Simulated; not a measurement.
Coupled-cluster diagnostics for Al(OMe2)H3 (C2H9AlO).

Geometry of the singlet (PBE0-D4/def2-SVP):

```xyz
13

Al   -0.2110   -1.5989    0.9021
O     0.1470    0.2208    0.1436
C    -0.9167    1.1559    0.0562
C     1.1379    0.3604   -0.8625
H    -1.5890    0.9607    0.9007
H    -1.4628    1.0320   -0.8936
H    -0.5153    2.1789    0.1276
H     0.7011    0.1916   -1.8607
H     1.5775    1.3686   -0.8103
H     1.9106   -0.3921   -0.6619
H     1.3076   -2.0557    1.1399
H    -0.9842   -2.2671   -0.3399
H    -1.1027   -1.1551    2.1588
```

Correlated methods freeze 8 core orbitals.

Q: Estimate the CCSD(T) correlation energy, the shares of MP2 and (T), T1 and the reference's ⟨S²⟩ for: charge 0, singlet, own geometry in def2-TZVPP; and the rough time on 4 threads of Arm Neoverse N1 on a shared host.

A: 
```json
{"state": "charge 0, singlet, own geometry", "basis": "def2-TZVPP", "correlation (eV)": "-21.106", "MP2 share (%)": "90.0", "(T) share (%)": "3.2", "T1": "0.010", "⟨S²⟩ (pure)": "0.00 (0.00)", "wall time": "9.8 min"}
```
Customary marks for T1 are 0.02 (closed shells), 0.045 (open shells) and about 0.05 (3d metals). T1 stays under 0.02 throughout.
